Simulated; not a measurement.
`[CH3][Ge]([OH])([F])[F]` + H₂O → `[OH][Ge]([OH])([F])[F]` + CH₄ at 298.15 K and 1 bar (formal hydrolysis of a Ge–C bond).

Calculated with an electronic-structure code (gas phase, PBE0-D4/def2-TZVP geometries, no zero-point term in ΔE). CCSD(T)/CBS adds triple-zeta CCSD(T) − MP2 to the extrapolated MP2 energy (def2 sets, frozen cores). This one scheme is used for every species. For Ge outer-core shells are correlated without core-valence functions, which leaves a few kJ/mol of doubt a bond. Scalar relativity is left out up to krypton. One conformer a species, not always the lowest.

| species | CCSD(T)/CBS energy (Eh) | H − E (kJ/mol) | S (J/(mol·K)) |
| --- | --- | --- | --- |
| `[CH3][Ge]([OH])([F])[F]` | -2391.46120 | 167.4 | 357.0 |
| H₂O | -76.37941 | 66.4 | 188.7 |
| `[OH][Ge]([OH])([F])[F]` | -2427.38846 | 106.1 | 339.9 |
| CH₄ | -40.46206 | 127.4 | 186.2 |

H − E and S are ideal-gas, rigid-rotor, harmonic terms from PBE0-D4/def2-TZVP, for one conformer and one mirror image of each species. 1 Eh = 2625.50 kJ/mol, R = 8.31446 J/(mol·K).

Task: By hand: ΔE, ΔH, ΔS and ΔG.

Result: ΔE = (-2427.38846) + (-40.46206) − (-2391.46120) − (-76.37941) = -0.00991 Eh = -26.0 kJ/mol. Δ(H − E) = 106.1 + 127.4 − 167.4 − 66.4 = -0.3, so ΔH = -26.3 kJ/mol. ΔS = 339.9 + 186.2 − 357.0 − 188.7 = -19.6 J/(mol·K). ΔG = -26.3 − 298.15 × (-19.6)/1000 = -20.5 kJ/mol.

Task: By hand: the equilibrium constant, and the temperature at which ΔG would vanish if ΔH and ΔS stayed fixed.

Result: log₁₀ K = −ΔG/(RT ln 10) = 3.6. ΔG = 0 at ΔH/ΔS = 1342 K, though so small a ΔS makes that figure unsure.

ΔH outweighs TΔS. A doubt of 5 kJ/mol in ΔE shifts log₁₀ K by 0.9 here. Other conformers and mirror images would add mixing entropy, several J/(mol·K) or more a flexible species. These are equilibria of isolated gas molecules and say nothing of rates. Largest T1 diagnostic: 0.012 (customary marks: 0.02 for closed shells, 0.045 for open ones).

Wall times of runs on species here (3 to 9 atoms): PBE0-D4/def2-TZVP relaxation (4 runs), 0.8 to 28 s each; PBE0-D4/def2-TZVP vibrational analysis (4 runs), 0.8 s to 1.7 min each. They ran on 2 to 4 threads (processor not recorded). The program was a development build.
